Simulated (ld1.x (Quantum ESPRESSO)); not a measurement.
# Building the PAW potential for titanium (Ti) (PW91, scalar-relativistic).

ld1.x (Quantum ESPRESSO) 7.5 input, shortened:

```
&input
   title='Ti', zed=22., rel=1, dft='PW91', iswitch=3,
   config='[Ar] 3d2 4s0 4p0'
 /
 &inputp
   pseudotype=3, lpaw=.true., tm=.true., lloc=-2, rcloc=1.85,
   nlcc=.true., new_core_ps=.true., rcore=1.80,
   which_augfun='BESSEL', rmatch_augfun=1.80
 /
6
4S  1  0   0.00   0.00  1.85  2.00  0.0
4S  1  0   0.00  -0.85  1.85  2.00  0.0
4P  2  1   0.00   0.00  3.15  3.35  0.0
4P  2  1   0.00   0.20  3.15  3.35  0.0
3D  3  2   2.00   0.00  2.15  2.75  0.0
3D  3  2   0.00  -0.40  2.15  2.75  0.0
 &test
   configts(1)='3d2 4s0 4p0'
 /
```

All-electron outer shells of the reference configuration (PW91, scalar-relativistic, ld1.x):

| shell | level (eV) | outermost node (bohr) | outermost maximum (bohr) |
| --- | --- | --- | --- |
| 3p | -54.84 | 0.37 | 0.90 |
| 3d | -19.76 | – | 0.97 |
| 4s | -17.02 | 1.23 | 2.61 |
| 4p | -12.59 | 1.35 | 3.11 |

Calculated quality:

```json
{"Cutoffs needed": "12 Ry and 15 Ry (the cutoffs (Ry, on a coarse ladder) from which the occupation-weighted sum of valence levels, in a spherical-Bessel basis at the reference potential, stays within 10 and 1 mRy of its value at 400 Ry) The cutoffs count occupied waves only; the empty 4s level needs 21 Ry at the loose tolerance.", "Ghost test": "ghost state, extra bound levels that the all-electron valence spectrum of the same l lacks: s at -74.1 eV; a true bound ghost makes a file unfit for plane-wave use (spherical-Bessel basis up to 400 Ry, 20 bohr box)", "Configuration tests": "test run stopped at test 1 of 7 (negative rho)", "Lowest eigenvalue of the overlap operator": "0.04 (s channel)"}
```

Generation and tests took about 0.84 s on one core of a shared server CPU.
